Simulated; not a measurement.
Fr+, configuration [Rn].

Calculated with a radial shooting solver on a logarithmic mesh with Libxc functionals: scalar-relativistic Kohn-Sham, r2SCAN, spin-unpolarised, spherical densities, finite nucleus; meta-GGA in the generalised Kohn-Sham scheme; Fermi nuclear charge, rms radius 5.6951 fm.

Energy parts (hartree):
part                       energy
total                 -24251.1698
kinetic                27898.0639
electron-nucleus      -60878.8182
Hartree                 9157.8557
exchange-correlation    -428.2713

Orbitals (lengths in bohr, moments of r in powers of bohr; <r^-3> diverges for s and p1/2; r(90%) holds 90 % of the orbital's charge):
orbital  occ.  eigenvalue (hartree)      <r^2>      <r>  <r^-3>  r(90%)
1s          2             -3727.612  0.0003057  0.01480       -  0.0273
2s          2             -683.3393   0.004599  0.06221       -  0.0970
2p          6             -577.7773   0.004006  0.05719   37610  0.0935
3s          2             -169.2027    0.02944   0.1604       -   0.235
3p          6             -139.3336    0.03100   0.1634    8946   0.245
3d         10             -111.0623    0.02577   0.1484    1038   0.230
4s          2             -41.37747     0.1382   0.3501       -   0.501
4p          6             -31.56242     0.1594   0.3747    2274   0.541
4d         10             -20.85846     0.1763   0.3912   237.7   0.580
4f         14              -9.26013     0.1865   0.3973   51.00   0.621
5s          2              -8.47807     0.6322   0.7520       -    1.06
5p          6              -5.58412     0.8086   0.8484   480.5    1.21
5d         10              -2.35754      1.223    1.034   38.26    1.52
6s          2              -1.26674      3.533    1.774       -    2.55
6p          6              -0.65472      5.612    2.229   61.66    3.25

The highest occupied level is 6p at -17.816 eV. Summed over all electrons, <r^2> = 65.22 bohr^2, which gives a Langevin (diamagnetic) susceptibility term of -51.7 x 10^-6 cm^3/mol.

Timing: the run behind this needed 0.13 s of wall time on one thread (processor not recorded).
